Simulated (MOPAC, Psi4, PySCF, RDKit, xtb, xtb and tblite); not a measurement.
Torsional profile of SMILES CC(C)(C)[SiH2][SiH2]S. Scanned: dihedral Si5–Si6–S7–H21; all other coordinates were relaxed at GFN2-xTB. Points at φ and −φ are mirror images.

Geometry of the scan point at 60° (Å):
```
21

C      1.3880     0.7482     0.7822
C      0.8795    -0.2672    -0.2409
C      1.8897    -0.3697    -1.3816
C      0.7540    -1.6331     0.4333
Si    -0.8204     0.2898    -0.9351
Si    -2.3637     0.4618     0.7816
S     -4.2635     1.0986    -0.0264
H      2.3647     0.4494     1.1633
H      1.4909     1.7339     0.3324
H      0.7067     0.8270     1.6285
H      2.8631    -0.6851    -1.0057
H      1.5631    -1.0948    -2.1239
H      2.0140     0.5907    -1.8769
H      1.7227    -1.9630     0.8091
H      0.3952    -2.3814    -0.2707
H      0.0634    -1.5936     1.2745
H     -1.2370    -0.6930    -1.9536
H     -0.6257     1.5569    -1.6575
H     -2.6708    -0.7668     1.5200
H     -2.1456     1.5086     1.7747
H     -4.4396     0.0750    -0.8467
```

- GFN2-xTB (xtb and tblite)
- MMFF94 // GFN2-xTB (RDKit)
- PBE/def2-SVP // GFN2-xTB (Psi4)
- PBE-D3(BJ)/def2-SVP // GFN2-xTB (Psi4)
- UFF // GFN2-xTB (RDKit)
- AM1, restricted, heats of formation // GFN2-xTB (MOPAC)
- PM7, restricted, heats of formation // GFN2-xTB (MOPAC)
- GFN1-xTB // GFN2-xTB (xtb)
- RKS-B3LYP/6-31G* = PySCF 2.14.0 with restricted B3LYP/6-31G*, spherical d, density fitting // GFN2-xTB
- RMP2/3-21G = restricted MP2 (frozen core)/3-21G // GFN2-xTB in PySCF
- RHF/LANL2DZ = restricted Hartree-Fock/LANL2DZ, with its core potentials past Ne // GFN2-xTB run with PySCF
- RKS-B3LYP/6-311+G** = restricted B3LYP/6-311+G**, spherical d, density fitting // GFN2-xTB in PySCF

Least-squares fit of E(φ) = a0 + Σ (a_n cos nφ + b_n sin nφ), n = 1 to 4, to the 18 scan points, in kcal/mol above the lowest point of each profile (levels whose profile four harmonics don't fit are not listed):

```csv
method,a0,a1,b1,a2,b2,a3,b3,a4,b4,rms of fit
GFN2-xTB,0.39,0.02,0.00,-0.11,0.00,0.28,0.00,0.01,0.00,0.00
MMFF94,0.30,0.11,0.00,0.04,0.00,0.23,0.00,0.01,0.00,0.00
PBE/def2-SVP,0.80,-0.53,0.00,0.02,0.00,0.50,0.00,0.06,0.00,0.01
PBE-D3(BJ)/def2-SVP,0.80,-0.58,0.00,-0.01,0.00,0.50,0.00,0.06,0.00,0.01
UFF,0.37,-0.12,0.00,-0.15,0.00,0.35,0.00,0.00,0.00,0.00
AM1,0.44,0.62,0.00,0.40,0.00,0.09,0.00,0.00,0.00,0.00
PM7,0.63,0.43,0.00,0.05,0.00,0.29,0.00,0.03,0.00,0.00
GFN1-xTB,0.55,-0.34,0.00,-0.26,0.00,0.44,0.00,0.03,0.00,0.01
RKS-B3LYP/6-31G*,0.74,-0.38,0.00,0.04,0.00,0.51,0.00,0.07,0.00,0.01
RMP2/3-21G,0.54,-0.10,0.00,0.10,0.00,0.41,0.00,0.05,0.00,0.01
RHF/LANL2DZ,0.35,0.02,0.00,-0.01,0.00,0.34,0.00,0.05,0.00,0.01
RKS-B3LYP/6-311+G**,0.69,-0.38,0.00,0.01,0.00,0.47,0.00,0.06,0.00,0.01
```

MMFF94 has few fitted parameters for silicon.
